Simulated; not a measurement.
Values are calculated unless marked as measured or tabulated.
No17+, 85 electrons, occupied as [Hg] 5f5 (the NIST ground configuration).

Code: a radial shooting solver on a logarithmic mesh with Libxc functionals. Model: scalar-relativistic Kohn-Sham, r2SCAN, spin-polarised, spherical densities, finite nucleus; open shells are filled with parallel spins first (spin-orbit coupling, left out, can overturn this in heavy ions); meta-GGA in the generalised Kohn-Sham scheme; Fermi nuclear charge, rms radius 5.9 fm (estimated from 0.836 A^(1/3) + 0.57 fm).

Energy parts (hartree):
| part | energy |
|---|---|
| total | -36455.6205 |
| kinetic | 45078.6901 |
| electron-nucleus | -93191.8036 |
| Hartree | 12214.6023 |
| exchange-correlation | -557.1093 |

Orbitals (lengths in bohr, moments of r in powers of bohr; r(max) is where P^2 peaks):
| orbital | occ. | eigenvalue (hartree) | <r> | <r^2> | <r^4> | r(max) |
|---|---|---|---|---|---|---|
| 1s up | 1 | -5529.278 | 0.01161 | 0.0001927 | 1.106e-07 | 0.006631 |
| 1s down | 1 | -5529.279 | 0.01161 | 0.0001927 | 1.106e-07 | 0.006631 |
| 2s up | 1 | -1089.528 | 0.04869 | 0.002837 | 0.00001432 | 0.04083 |
| 2s down | 1 | -1089.527 | 0.04869 | 0.002837 | 0.00001432 | 0.04083 |
| 2p up | 3 | -869.9070 | 0.04692 | 0.002707 | 0.00001475 | 0.03612 |
| 2p down | 3 | -869.9063 | 0.04692 | 0.002707 | 0.00001475 | 0.03612 |
| 3s up | 1 | -294.3261 | 0.1260 | 0.01822 | 0.0005029 | 0.1165 |
| 3s down | 1 | -294.2609 | 0.1260 | 0.01822 | 0.0005028 | 0.1165 |
| 3p up | 3 | -234.5900 | 0.1328 | 0.02050 | 0.0006585 | 0.1220 |
| 3p down | 3 | -234.5196 | 0.1328 | 0.02050 | 0.0006583 | 0.1220 |
| 3d up | 5 | -190.7539 | 0.1216 | 0.01728 | 0.0005186 | 0.1005 |
| 3d down | 5 | -190.6996 | 0.1216 | 0.01727 | 0.0005183 | 0.1005 |
| 4s up | 1 | -89.17444 | 0.2699 | 0.08216 | 0.009613 | 0.2582 |
| 4s down | 1 | -89.14657 | 0.2699 | 0.08220 | 0.009621 | 0.2583 |
| 4p up | 3 | -69.66957 | 0.2951 | 0.09888 | 0.01416 | 0.2810 |
| 4p down | 3 | -69.65342 | 0.2952 | 0.09890 | 0.01416 | 0.2811 |
| 4d up | 5 | -52.86918 | 0.3048 | 0.1067 | 0.01733 | 0.2834 |
| 4d down | 5 | -52.84646 | 0.3048 | 0.1067 | 0.01729 | 0.2835 |
| 4f up | 7 | -36.17047 | 0.2934 | 0.09974 | 0.01705 | 0.2418 |
| 4f down | 7 | -36.11747 | 0.2934 | 0.09966 | 0.01698 | 0.2420 |
| 5s up | 1 | -30.53334 | 0.5426 | 0.3284 | 0.1489 | 0.5231 |
| 5s down | 1 | -30.36494 | 0.5409 | 0.3266 | 0.1474 | 0.5217 |
| 5p up | 3 | -24.16141 | 0.6101 | 0.4163 | 0.2413 | 0.5847 |
| 5p down | 3 | -23.94194 | 0.6085 | 0.4145 | 0.2398 | 0.5830 |
| 5d up | 5 | -18.13104 | 0.6820 | 0.5237 | 0.3919 | 0.6426 |
| 5d down | 5 | -17.88394 | 0.6810 | 0.5228 | 0.3920 | 0.6409 |
| 5f up | 5 | -12.27161 | 0.7914 | 0.7135 | 0.7666 | 0.7182 |
| 5f down | 0 | -12.01407 | 0.7926 | 0.7169 | 0.7783 | 0.7171 |
| 6s up | 1 | -13.51376 | 1.021 | 1.156 | 1.791 | 1.005 |
| 6s down | 1 | -13.32740 | 1.027 | 1.168 | 1.829 | 1.007 |

The highest occupied level is 5f up at -333.93 eV. Summed over all electrons, <r^2> = 17.85 bohr^2, which gives a Langevin (diamagnetic) susceptibility term of -14.1 x 10^-6 cm^3/mol. The density falls to 0.001 e/bohr^3 at r = 2.03 bohr. The spin density at the nucleus is -120.7 e/bohr^3 (1s 0.7, 2s -5.8, 3s -84.3, 4s 103.1, 5s -243.5, 6s 109.1). The electron density at the nucleus is 1.636e+07 e/bohr^3 (large components only). Spin moment in Bohr magnetons: 5. For comparison, the ionisation energy in NIST's Atomic Spectra Database is 367 eV (theoretical). In exact Kohn-Sham theory the highest level is minus the ionisation energy, but local and semilocal functionals leave it too shallow, through self-interaction and a potential that decays too fast; potentials with the right tail come closer.

The run behind this took 0.29 s of wall time on one thread (processor not recorded).
